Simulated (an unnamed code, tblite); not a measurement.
Cost and result up the ladder for In(OMe2)H3 (C₂H₉InO) (13 atoms). Total charge 0; singlet. Geometry: r2SCAN-D4/def2-SVP.

| atom | x (Å) | y (Å) | z (Å) |
| --- | --- | --- | --- |
| In1 | 0.4348 | 1.3049 | -1.5845 |
| O2 | 0.1252 | 0.0871 | 0.4294 |
| C3 | 0.8451 | -1.1316 | 0.5466 |
| C4 | -1.2075 | -0.0016 | 0.9124 |
| H5 | 1.8591 | -0.9488 | 0.1675 |
| H6 | 0.3673 | -1.9331 | -0.0461 |
| H7 | 0.8970 | -1.4404 | 1.6054 |
| H8 | -1.7888 | -0.7460 | 0.3381 |
| H9 | -1.2054 | -0.2830 | 1.9801 |
| H10 | -1.6632 | 0.9903 | 0.7953 |
| H11 | -0.4294 | 2.7120 | -1.0464 |
| H12 | -0.4041 | 0.1366 | -2.5695 |
| H13 | 2.1700 | 1.2536 | -1.5283 |

The unnamed code on 4 threads of Intel Xeon on a shared host; xTB runs through tblite. Times are rough, summed over both states, and most runs start from the orbitals of an earlier one. PBE0-D4/def2-TZVP serves as the yardstick here, not as an exact answer. The other state is a triplet.

In the def2 sets In takes a core potential; there is no spin–orbit coupling. The xTB rows come from tblite.

Run but left out: PBE-D4/def2-TZVP (triplet: an occupied level 0.10 eV above an empty one).

xTB has no spin-polarisation term.

```csv
level,functions,vertical triplet (eV),difference from PBE0-D4/def2-TZVP (eV)
GFN1-xTB,39,7.62,2.20
PBE0-D4/def2-TZVP,197,5.42,0.00
r2SCAN-D4/def2-TZVP,197,5.28,-0.14
GFN2-xTB,30,6.25,0.83
```

Problem. Estimate how long each takes.

Solution. PBE0-D4/def2-TZVP 11 s; r2SCAN-D4/def2-TZVP 13 s. On shared hardware such times vary by a factor of up to 3.
